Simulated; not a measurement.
The numbers below are computed, except where a source is named.
The fermium ion Fm93+, 7 electrons, occupied as [He] 2s2 2p3. Level of theory: Dirac Kohn-Sham, LB94 model potential, spin-unpolarised, spherical densities, finite nucleus; open shells fill j = l - 1/2 first; Fermi nuclear charge, rms radius 5.89 fm (estimated from 0.836 A^(1/3) + 0.57 fm) (a radial shooting solver on a logarithmic mesh with Libxc functionals).

Normalised radial functions P(r) = r R(r) (large component), r in bohr:

```
   r/bohr * 1s1/2, o 3s1/2, + 3p1/2 (the largest magnitude, 7.31, reaches the edge; | marks zero, & curves that meet)
0.0005009                             + o     *
0.0006843                             + o       *
0.0009424                             |+ o        *
 0.001287                             |+ o           *
 0.001773                             |+  o             *
 0.002422                             |+  o                *
 0.003336                             | +  o                 *
 0.004557                             |  + o                    *
 0.006275                             |   +o                     *
 0.008573                             |  o +                     *
  0.01181                             |o    +                 *
  0.01613                           o |      +           *
  0.02221                        o    |       +    *
  0.03035                      o      |     +*
  0.04179                       o     | +*
  0.05709                         +   o*
  0.07862                   +         *       o
   0.1074                 +           *           o
   0.1479                    +        *         o
   0.2021                         +   *   o
   0.2783                            +*o
   0.3802                             &
```

1s1/2: eigenvalue -154719 eV, 0 radial nodes, <r> = 0.0120 bohr, 90 % of the charge inside 0.0224 bohr. 3s1/2 (empty): eigenvalue -16107.3 eV, 2 radial nodes at r = 0.0133, 0.0579 bohr, <r> = 0.117 bohr, 90 % of the charge inside 0.173 bohr. 3p1/2 (empty): eigenvalue -15948.1 eV, 1 radial node at r = 0.0474 bohr, <r> = 0.108 bohr, 90 % of the charge inside 0.163 bohr.

The run behind this took 0.04 s of wall time on one thread (processor not recorded).
